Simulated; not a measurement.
`N[SiH](Br)CO` + H₂ → `OC[SiH2]Br` + NH₃  (hydrogenolysis of the Si–N bond)

Program: an electronic-structure code. Geometries: PBE0-D4/def2-TZVP. ΔE: electronic, gas phase. CCSD(T)/CBS adds triple-zeta CCSD(T) − MP2 to the extrapolated MP2 energy (def2 sets, frozen cores). This one scheme is used for every species. DFT in def2-TZVPP. For Br outer-core shells are correlated without core-valence functions, which leaves a few kJ/mol of doubt a bond. Scalar relativity is left out up to krypton. One conformer a species, not always the lowest.

`N[SiH](Br)CO`:

Z-matrix (Å, degrees):
```
Si
Br 1 2.263
C 1 1.879 2 103.3
N 1 1.699 2 114.0 3 117.6
H 1 1.480 2 105.3 3 -122.2
O 3 1.421 1 110.3 2 58.9
H 3 1.094 1 109.1 2 175.7
H 3 1.098 1 111.4 2 -66.2
H 4 1.009 1 118.2 2 -74.2
H 4 1.007 1 121.1 2 69.3
H 6 0.964 3 107.6 1 -59.3
```

H₂:

```xyz
2

H     0.365    0.015   -0.074
H    -0.365   -0.015    0.074
```

`OC[SiH2]Br`:

Z-matrix (Å, degrees):
```
C
Si 1 1.884
O 1 1.415 2 112.3
H 1 1.100 2 110.0 3 -125.5
H 1 1.095 2 108.7 3 118.1
Br 2 2.234 1 105.9 3 53.9
H 2 1.484 1 112.3 3 171.7
H 2 1.481 1 112.3 3 -62.5
H 3 0.963 1 108.2 2 -54.6
```

NH₃:

Z-matrix (Å, degrees):
```
N
H 1 1.013
H 1 1.013 2 107.1
H 1 1.013 2 107.1 3 -114.5
```

(1) Is it downhill or uphill in electronic energy at CCSD(T)/CBS, and by how much? (Estimate.)

(2) What do these levels give: r2SCAN-D4, PBE, HF/def2-TZVPP, CCSD/def2-TZVPP, MP2/CBS(def2), CCSD/CBS(def2)? (Estimate.)

Largest T1 diagnostic among the species: 0.009.

Answers

(1) The calculation gave: Uphill: ΔE = +47.5 kJ/mol.

(2) The program gave: r2SCAN-D4 51.8, PBE 40.2, HF/def2-TZVPP 31.7, CCSD/def2-TZVPP 41.9, MP2/CBS(def2) 55.1, CCSD/CBS(def2) 44.0 kJ/mol.

In def2-TZVPP, CCSD(T) changes the Hartree–Fock value by +13.8 kJ/mol (the triples alone add +3.5 kJ/mol) and MP2 changes it by +21.4 kJ/mol. The D4 term adds +10.2 kJ/mol with B3LYP and +5.6 kJ/mol with PBE0; it sums over pairs of atoms, weighted by their polarisabilities, and B3LYP, whose exchange is more repulsive, gets the larger term.

B3LYP here is the variant with VWN-RPA as its local correlation; programs differ in this.

Wall times of runs on species here (2 to 11 atoms): PBE0-D4/def2-TZVPP single point (4 runs), 0.05 to 6.5 s each on 2 to 4 threads; r2SCAN-D4/def2-TZVPP single point (4 runs), 0.2 to 10 s each on 2 to 4 threads; CCSD(T)/def2-TZVPP single point (4 runs), 0.1 s to 2 min each on 2 to 4 threads, plus one NVIDIA H100 GPU for one of the runs; PBE0-D4/def2-TZVP vibrational analysis (3 runs), 0.15 to 97 s each on 2 to 4 threads; PBE0-D4/def2-TZVP relaxation (4 runs), 0.15 to 24 s each on 2 to 4 threads, plus one NVIDIA H100 GPU for one of the runs. They ran on AMD EPYC 7R13 or Arm Neoverse V1 (where recorded). Some hosts and some GPUs were shared, so the times are rough. The program was a development build.
